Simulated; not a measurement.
Problem. Isoelectronic series with 20 electrons, all held in the configuration [Ar] 3d2, which need not be the ground one along the series. All-electron calculation, Dirac Kohn-Sham, BLYP, spin-unpolarised, spherical densities, point nucleus; open shells fill j = l - 1/2 first. Program: a radial shooting solver on a logarithmic mesh with Libxc functionals. Total energies (hartree) and mean radii <r> (bohr) (* marks an orbital that is empty in some or all of the ions):

| ion | E (hartree) | 3d5/2* | 3d3/2 | 3p3/2 |
|---|---|---|---|---|
| Md81+ | -27647.8427 | 0.1159 | 0.1108 | 0.1305 |
| No82+ | -28330.1922 | 0.1146 | 0.1094 | 0.1290 |
| Lr83+ | -29026.3954 | 0.1133 | 0.1081 | 0.1274 |
| Rf84+ | -29736.9146 | 0.1120 | 0.1068 | 0.1259 |
| Db85+ | -30462.2468 | 0.1108 | 0.1055 | 0.1245 |
| Sg86+ | -31202.9266 | 0.1096 | 0.1042 | 0.1230 |
| Hs88+ | -32732.6851 | 0.1072 | 0.1018 | 0.1203 |
| Mt89+ | -33523.0654 | 0.1061 | 0.1006 | 0.1189 |

Estimate the row of Bh87+.

Solution. E (hartree) -31959.5313; 3d5/2* 0.1084; 3d3/2 0.1030; 3p3/2 0.1216.

Timing: 9 timed runs behind this took 0.09 s of wall time each, on one thread (processor not recorded).
